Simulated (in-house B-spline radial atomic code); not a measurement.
Successive ionisation energies of radium; each step leads to the configuration of the next row (after the last: [He] 2s2 2p2). Dirac energy differences include first-order Breit, QED and recoil terms. NIST's values go from ground level to ground level; the uncertainty of those that are theory runs from under 0.1 % in few-electron ions to several per cent in heavy many-electron ones. Computed with a B-spline radial code for spherical atoms: Dirac-Hartree-Fock, average of the configuration, finite nuclei.

```tsv
ion	configuration	ionisation energy (eV)	tabulated value (eV)	tabulated kind	computed minus tabulated (eV)	highest orbital	largest mean radius (bohr)
Ra68+	[Ar] 3d2	7972.4	8080	tabulated theory	-108	3d5/2	0.15438
Ra69+	[Ar] 3d1	8147.9	8250	tabulated theory	-102	3d5/2	0.15365
Ra70+	[Ne] 3s2 3p6	9004.1	8730	tabulated theory	274	3p3/2	0.15292
Ra71+	[Ne] 3s2 3p5	9161.3	8880	tabulated theory	281	3p3/2	0.15222
Ra72+	[Ne] 3s2 3p4	9319.5	9040	tabulated theory	280	3p3/2	0.15157
Ra73+	[Ne] 3s2 3p3	9478.7	9200	tabulated theory	279	3p3/2	0.15092
Ra74+	[Ne] 3s2 3p2	9638.9	10190	tabulated theory	-551	3p3/2	0.15028
Ra75+	[Ne] 3s2 3p1	9800.1	10360	tabulated theory	-560	3p3/2	0.14964
Ra76+	[Ne] 3s2	10719.5	10720	tabulated theory	0	3s1/2	0.14534
Ra77+	[Ne] 3s1	10887.9	10890	tabulated theory	-2	3s1/2	0.14482
Ra78+	[He] 2s2 2p6	23950.2	22900	tabulated theory	1050	2p3/2	0.059546
Ra79+	[He] 2s2 2p5	24386.1	23300	tabulated theory	1086	2p3/2	0.059322
Ra80+	[He] 2s2 2p4	24825.7	23750	tabulated theory	1076	2p3/2	0.059099
Ra81+	[He] 2s2 2p3	25269.0	24160	tabulated theory	1109	2p3/2	0.058877
```

(1) Where is the largest jump?

Where a p, d or f electron is removed, the computed value is a mean over both j, so it misses the tabulated one by a part of the spin-orbit splitting; averaging over terms and missing correlation add to the gap, relatively most at low charge.

## Answers

(1) From Ra77+ to Ra78+, by a factor of 2.20 (10888 to 23950 eV); the highest orbital goes from 3s1/2 to 2p3/2.

Time and hardware: 15 timed runs behind this needed 0.22 to 0.81 s of wall time each (median 0.38 s), on one thread (processor not recorded).
